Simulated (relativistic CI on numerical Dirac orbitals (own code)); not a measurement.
# Electric-dipole transitions in Bh⁵³⁺

These numbers are calculated, not measured: Dirac-Coulomb-Breit CI, orbitals from a KLI potential per configuration, QED by a radiative potential, unscaled Slater integrals (own radial code, finite nucleus).

Configuration list (outside the closed core [Ar] 3d10 4p6): 4s2 4d10 4f8, 4s2 4d9 4f9, 4s2 4d8 4f10, 4s2 4d10 4f7 5s, 4s2 4d10 4f6 5s2, 4s 4d10 4f9, 4s2 4d10 4f7 6s, 4d10 4f10, 4s2 4d10 4f7 7s, 4s 4d10 4f7 5s2. Levels of other configurations are missing.

| λ vac (Å) | Lower | Upper | A (s⁻¹) | E lower (eV) | E upper (eV) |
| --- | --- | --- | --- | --- | --- |
| 25.358 | 4s2 4d10 4f8 5G_6 [1] | 4s2 4d9 4f9 5F°_5 [400] | 1.18e+12 | 0.000 | 488.932 |
| 25.537 | 4s2 4d10 4f8 5G_6 [1] | 4s2 4d9 4f9 5G°_6 [389] | 1.67e+11 | 0.000 | 485.506 |
| 25.613 | 4s2 4d10 4f8 3F_4 [2] | 4s2 4d9 4f9 3G°_3 [392] | 9.47e+10 | 1.813 | 485.883 |
| 25.647 | 4s2 4d10 4f8 5G_6 [1] | 4s2 4d9 4f9 5G°_6 [383] | 5.15e+12 | 0.000 | 483.431 |
| 25.740 | 4s2 4d10 4f8 5G_6 [1] | 4s2 4d9 4f9 3H°_6 [371] | 3.80e+11 | 0.000 | 481.676 |
| 25.783 | 4s2 4d10 4f8 3F_4 [2] | 4s2 4d9 4f9 3D°_3 [378] | 4.11e+11 | 1.813 | 482.688 |
| 25.787 | 4s2 4d10 4f8 3F_4 [2] | 4s2 4d9 4f9 3F°_4 [377] | 1.21e+11 | 1.813 | 482.622 |
| 25.827 | 4s2 4d10 4f8 5G_6 [1] | 4s2 4d9 4f9 3H°_6 [365] | 1.43e+11 | 0.000 | 480.060 |
| 25.909 | 4s2 4d10 4f8 3P_2 [3] | 4s2 4d9 4f9 5P°_3 [396] | 3.52e+11 | 8.485 | 487.021 |
| 25.971 | 4s2 4d10 4f8 3P_2 [3] | 4s2 4d9 4f9 3G°_3 [392] | 1.49e+11 | 8.485 | 485.883 |
| 25.983 | 4s2 4d10 4f8 3F_4 [2] | 4s2 4d9 4f9 3F°_3 [360] | 2.37e+11 | 1.813 | 478.985 |
| 25.991 | 4s2 4d10 4f8 5G_6 [1] | 4s2 4d9 4f9 5G°_6 [352] | 6.10e+10 | 0.000 | 477.025 |
| 26.000 | 4s2 4d10 4f8 3F_4 [2] | 4s2 4d9 4f9 3F°_4 [358] | 4.57e+12 | 1.813 | 478.673 |
| 26.038 | 4s2 4d10 4f8 3F_4 [2] | 4s2 4d9 4f9 3H°_4 [356] | 1.07e+11 | 1.813 | 477.980 |
| 26.081 | 4s2 4d10 4f8 3P_2 [3] | 4s2 4d9 4f9 3D°_2 [384] | 5.27e+11 | 8.485 | 483.869 |
| 26.146 | 4s2 4d10 4f8 3P_2 [3] | 4s2 4d9 4f9 3D°_3 [378] | 1.61e+12 | 8.485 | 482.688 |
| 26.158 | 4s2 4d10 4f8 5G_6 [1] | 4s2 4d9 4f9 5H°_6 [338] | 5.74e+10 | 0.000 | 473.987 |
| 26.201 | 4s2 4d10 4f8 3F_4 [2] | 4s2 4d9 4f9 3F°_4 [342] | 1.75e+11 | 1.813 | 475.013 |
| 26.216 | 4s2 4d10 4f8 3F_4 [2] | 4s2 4d9 4f9 5G°_5 [339] | 7.14e+10 | 1.813 | 474.743 |
| 26.223 | 4s2 4d10 4f8 3P_2 [3] | 4s2 4d9 4f9 3D°_2 [370] | 3.49e+12 | 8.485 | 481.293 |
| 26.278 | 4s2 4d10 4f8 5G_6 [1] | 4s2 4d9 4f9 3G°_5 [333] | 5.70e+10 | 0.000 | 471.817 |
| 26.352 | 4s2 4d10 4f8 3P_2 [3] | 4s2 4d9 4f9 3F°_3 [360] | 5.52e+11 | 8.485 | 478.985 |
| 26.379 | 4s2 4d10 4f8 3F_4 [2] | 4s2 4d9 4f9 3G°_5 [333] | 2.81e+12 | 1.813 | 471.817 |
| 26.808 | 4s2 4d10 4f8 5G_6 [1] | 4s2 4d9 4f9 5H°_7 [316] | 1.47e+12 | 0.000 | 462.489 |
| 26.998 | 4s2 4d10 4f8 7F_3 [7] | 4s2 4d9 4f9 5P°_3 [396] | 2.86e+11 | 27.786 | 487.021 |
| 27.005 | 4s2 4d10 4f8 7F_6 [6] | 4s2 4d9 4f9 5G°_6 [389] | 7.60e+10 | 26.394 | 485.506 |
| 27.413 | 4s2 4d10 4f8 7F_6 [6] | 4s2 4d9 4f9 5H°_7 [359] | 1.96e+11 | 26.394 | 478.673 |
| 27.469 | 4s2 4d10 4f8 3F_4 [2] | 4s2 4d9 4f9 3G°_5 [311] | 1.90e+11 | 1.813 | 453.176 |
| 27.509 | 4s2 4d10 4f8 3M_10 [9] | 4s2 4d9 4f9 3N°_11 [375] | 8.25e+11 | 31.747 | 482.457 |
| 27.524 | 4s2 4d10 4f8 3L_9 [14] | 4s2 4d9 4f9 3M°_10 [394] | 3.22e+11 | 36.138 | 486.597 |
| 27.555 | 4s2 4d10 4f8 5G_6 [1] | 4s2 4d9 4f9 5H°_7 [308] | 6.80e+11 | 0.000 | 449.947 |
| 27.569 | 4s2 4d10 4f8 7F_6 [6] | 4s2 4d9 4f9 3I°_7 [348] | 3.51e+11 | 26.394 | 476.125 |
| 27.569 | 4s2 4d10 4f8 7F_5 [5] | 4s2 4d9 4f9 7F°_6 [345] | 3.27e+11 | 25.733 | 475.452 |
| 27.648 | 4s2 4d10 4f8 3L_9 [14] | 4s2 4d9 4f9 3M°_10 [386] | 3.38e+11 | 36.138 | 484.578 |
| 27.659 | 4s2 4d10 4f8 7F_5 [5] | 4s2 4d9 4f9 5H°_6 [338] | 2.28e+11 | 25.733 | 473.987 |
| 27.672 | 4s2 4d10 4f8 3K_8 [12] | 4s2 4d9 4f9 3L°_9 [379] | 5.25e+11 | 34.886 | 482.930 |
| 27.734 | 4s2 4d10 4f8 3I_7 [11] | 4s2 4d9 4f9 3K°_8 [361] | 2.26e+11 | 32.414 | 479.462 |
| 27.785 | 4s2 4d10 4f8 3I_7 [11] | 4s2 4d9 4f9 5I°_8 [357] | 2.72e+11 | 32.414 | 478.639 |
| 27.886 | 4s2 4d10 4f8 3L_9 [14] | 4s2 4d9 4f9 3M°_10 [366] | 3.53e+11 | 36.138 | 480.746 |
| 27.906 | 4s2 4d10 4f8 3I_7 [11] | 4s2 4d9 4f9 3K°_8 [351] | 2.02e+11 | 32.414 | 476.709 |
| 27.910 | 4s2 4d10 4f8 7F_6 [6] | 4s2 4d9 4f9 7G°_7 [331] | 1.34e+11 | 26.394 | 470.627 |
| 28.001 | 4s2 4d10 4f8 3K_8 [12] | 4s2 4d9 4f9 3L°_9 [354] | 1.81e+11 | 34.886 | 477.675 |
| 28.067 | 4s2 4d10 4f8 3M_10 [9] | 4s2 4d9 4f9 3N°_11 [337] | 1.80e+11 | 31.747 | 473.486 |
| 28.274 | 4s2 4d10 4f8 3K_8 [25] | 4s2 4d9 4f9 3L°_9 [379] | 1.54e+11 | 44.421 | 482.930 |
| 28.276 | 4s2 4d10 4f8 3P_2 [3] | 4s2 4d9 4f9 3D°_3 [305] | 1.42e+11 | 8.485 | 446.960 |

Terms are leading LS components. Brackets give the number of a level in order of energy, since labels repeat. The list gives strong lines, with weight on those to low levels, without lines whose two gauges differ by over a factor of 2.5, among the lowest 400 of 9810 levels, so that lines to higher ones, which can be the strongest, are missing. Levels whose partners in the same complex of configurations lie outside the list can be far off, and so can their lines. Rates are taken at the computed energies, electric ones in the length gauge.

At this charge energies of transitions that change n are usually good to better than 1 %, and those within a shell (Δn = 0) to a few per cent.

LS names give the leading component of a level, which can be under half, so a name can repeat, a term be missing and a line seem to break the LS rules.

The run behind this took 22 s on one thread (processor not recorded).
